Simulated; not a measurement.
Results of a calculation; reference values are marked as such.
Valence configurations of At+. Level of theory: Dirac Kohn-Sham, PBE, spin-unpolarised, spherical densities, finite nucleus; open shells fill j = l - 1/2 first; Fermi nuclear charge, rms radius 5.5391 fm (a radial shooting solver on a logarithmic mesh with Libxc functionals). Energies are relative to [Hg] 6p4; eigenvalues in eV.

| valence | E (eV) | e(4f5/2) | e(4f7/2) | e(5d3/2) | e(5d5/2) | e(6p1/2) |
|---|---|---|---|---|---|---|
| [Hg] 6p4 | 0.000 | -205.74 | -199.25 | -50.164 | -46.247 | -16.617 |
| [Xe] 4f14 5d10 6s1.5 6p4.5 | 7.063 | -206.76 | -200.26 | -51.091 | -47.162 | -17.101 |
| [Xe] 4f14 5d10 6s1 6p5 | 14.217 | -207.75 | -201.26 | -52.000 | -48.059 | -17.571 |
| [Xe] 4f14 5d10 6p6 | 28.784 | -209.70 | -203.20 | -53.766 | -49.800 | -18.475 |
| [Xe] 4f14 5d9 6s2 6p5 | 34.766 | -212.68 | -206.18 | -55.262 | -51.198 | -18.328 |
| [Xe] 4f14 5d9 6s1.5 6p5.5 | 42.328 | -213.66 | -207.16 | -56.144 | -52.068 | -18.783 |
| [Xe] 4f13.5 5d10 6s2 6p4.5 | 95.508 | -216.71 | -210.13 | -53.868 | -49.774 | -17.559 |
| [Xe] 4f13 5d10 6s2 6p5 | 196.14 | -227.82 | -221.16 | -57.613 | -53.341 | -18.494 |
| [Xe] 4f12 5d10 6s2 6p6 | 413.08 | -250.47 | -243.63 | -65.225 | -60.596 | -20.347 |

NIST lists [Hg] 6p4 as the ground configuration; this level of theory agrees among the configurations tried. The energies are those of spherical spin-averaged densities, not of single terms.

Time and hardware: 9 timed runs behind this needed 0.13 to 0.14 s of wall time each (median 0.13 s), on one thread (processor not recorded).
